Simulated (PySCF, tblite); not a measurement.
Isomers of C3H4N2OS, one GFN2-xTB conformer each. Single-point energies are computed at PBE0/pcSseg-1 (PySCF, gas phase, no added dispersion term), electronic only.

Question: Rank them by PBE0/pcSseg-1 energy, lowest first (kcal/mol).
A. `[CH3:1][O:2][c:3]1[cH:4][s:5][n:6][n:7]1` with C1–O2–C3–C4 180°
B. `[CH3:1][S:2][c:3]1[n:4][n:5][cH:6][o:7]1` with C1–S2–C3–N4 0°
C. `[CH3:1][O:2][c:3]1[n:4][n:5][cH:6][s:7]1` with C1–O2–C3–N4 0°

Answer: B (0.0), C (3.7), A (13.2).

GFN2-xTB itself gives, in the same order: 1.8, 0.0, 8.2. GFN2-xTB puts COc1nncs1 lowest instead; measured from each level's own lowest isomer, the values differ by up to 5.0 kcal/mol (COc1csnn1: 8.2 against 13.2).

Q: Which frontier levels, dipoles and rotational constants go with these structures?

A: 
| SMILES | HOMO (eV, PBE0/pcSseg-1) | LUMO (eV) | dipole (D) | A, B, C (MHz) |
| --- | --- | --- | --- | --- |
| CSc1nnco1 | -6.98 | -0.44 | 1.90 | 6194, 1669, 1326 |
| COc1nncs1 | -7.46 | -0.80 | 2.00 | 5007, 1918, 1399 |
| COc1csnn1 | -7.11 | -1.56 | 2.14 | 7224, 1575, 1304 |

Q: What happens when harmonic zero-point energies from GFN2-xTB frequencies are added?

A: 
| SMILES | ZPE (kcal/mol) | electronic (kcal/mol) | with ZPE (kcal/mol) |
| --- | --- | --- | --- |
| CSc1nnco1 | 45.9 | 0.0 | 0.0 |
| COc1nncs1 | 46.1 | 3.7 | 3.9 |
| COc1csnn1 | 45.9 | 13.2 | 13.2 |

The zero-point energies span 0.2 kcal/mol. The order is unchanged.

Timing: 3 of the runs behind this (PBE0/pcSseg-1 NMR shielding; inputs of 11 atoms) needed 19 to 42 s of wall time each, on one thread (processor not recorded).
